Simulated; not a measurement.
Values are calculated unless marked as measured or tabulated.
Db XV, configuration [Xe] 4f14 5d10 5f5 6s1 6p6 7s1 (not the ground configuration). Code: a radial shooting solver on a logarithmic mesh with Libxc functionals. Model: Dirac Kohn-Sham, PW91, spin-unpolarised, spherical densities, finite nucleus; open shells fill j = l - 1/2 first; Fermi nuclear charge, rms radius 5.96 fm (estimated from 0.836 A^(1/3) + 0.57 fm).

Unscreened Slater integrals over Kohn-Sham orbitals (cm^-1). Large and small components are both included. Empty in this configuration: 5f7/2.

integral,value
"F0(7s1/2,7s1/2)",114530
"F0(7s1/2,6p3/2)",130990
"G1(7s1/2,6p3/2)",18956
"F0(7s1/2,6p1/2)",134660
"G1(7s1/2,6p1/2)",12765
"F0(7s1/2,5f5/2)",142650
"G3(7s1/2,5f5/2)",9911.5
"F0(7s1/2,5f7/2)",142330
"G3(7s1/2,5f7/2)",10073
"F0(6p3/2,6p3/2)",169070
"F2(6p3/2,6p3/2)",93114
"F0(6p3/2,6p1/2)",178450
"G2(6p3/2,6p1/2)",88048
"F0(6p3/2,5f5/2)",196030
"F2(6p3/2,5f5/2)",81127
"G2(6p3/2,5f5/2)",33286
"G4(6p3/2,5f5/2)",28433
"F0(6p3/2,5f7/2)",195340
"F2(6p3/2,5f7/2)",81921
"G2(6p3/2,5f7/2)",34754
"G4(6p3/2,5f7/2)",29453
"F0(6p1/2,6p1/2)",190890
"F0(6p1/2,5f5/2)",214830
"G2(6p1/2,5f5/2)",54183
"F0(6p1/2,5f7/2)",213920
"G4(6p1/2,5f7/2)",44369
"F0(5f5/2,5f5/2)",264920
"F2(5f5/2,5f5/2)",137150
"F4(5f5/2,5f5/2)",92493
"F0(5f5/2,5f7/2)",262870
"F2(5f5/2,5f7/2)",136140
"F4(5f5/2,5f7/2)",91808
"G2(5f5/2,5f7/2)",135780
"G4(5f5/2,5f7/2)",91602
"G6(5f5/2,5f7/2)",68524
"F0(5f7/2,5f7/2)",260880
"F2(5f7/2,5f7/2)",135230
"F4(5f7/2,5f7/2)",91219
"F6(5f7/2,5f7/2)",68239

Time and hardware: the run behind this took 0.2 s of wall time on one thread (processor not recorded).
